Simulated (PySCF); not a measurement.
CH₈AlAs, neutral, multiplicity 1.

```xyz
11

Al     0.7903    -1.3660     0.0000
H      1.6133    -1.2469     1.3687
H      1.6133    -1.2469    -1.3687
C     -0.9472    -2.3058     0.0000
H     -0.7904    -3.3995     0.0000
H     -1.5555    -2.0766    -0.8921
H     -1.5555    -2.0766     0.8921
As    -0.0880     1.0985     0.0000
H     -0.9556     1.5766     1.1346
H     -0.9556     1.5766    -1.1346
H      0.8978     2.2363     0.0000
```

Coordinates come from a ωB97X-D3(BJ)/def2-SVP optimisation. The structure was generated by enumeration; whether it is a known compound was not checked.

Computed with KT2/pcSseg-1 (PySCF). Non-relativistic, no solvent.

Computed absolute GIAO shielding of each atom: isotropic value and principal components (ppm):
```csv
atom,σ(iso),σ11,σ22,σ33,span
Al1,425.5,395.7,410.6,470.4,74.7
H2,26.8,23.5,25.6,31.4,7.9
H3,26.8,23.5,25.6,31.4,7.9
C4,196.6,190.9,198.1,200.8,9.9
H5,31.5,27.3,27.8,39.4,12.1
H6,31.7,27.1,29.9,38.1,10.9
H7,31.7,27.1,29.9,38.1,10.9
As8,1785.6,1779.6,1786.0,1791.3,11.6
H9,27.8,21.6,22.1,39.8,18.1
H10,27.8,21.6,22.1,39.8,18.1
H11,27.7,21.4,21.7,40.1,18.7
```
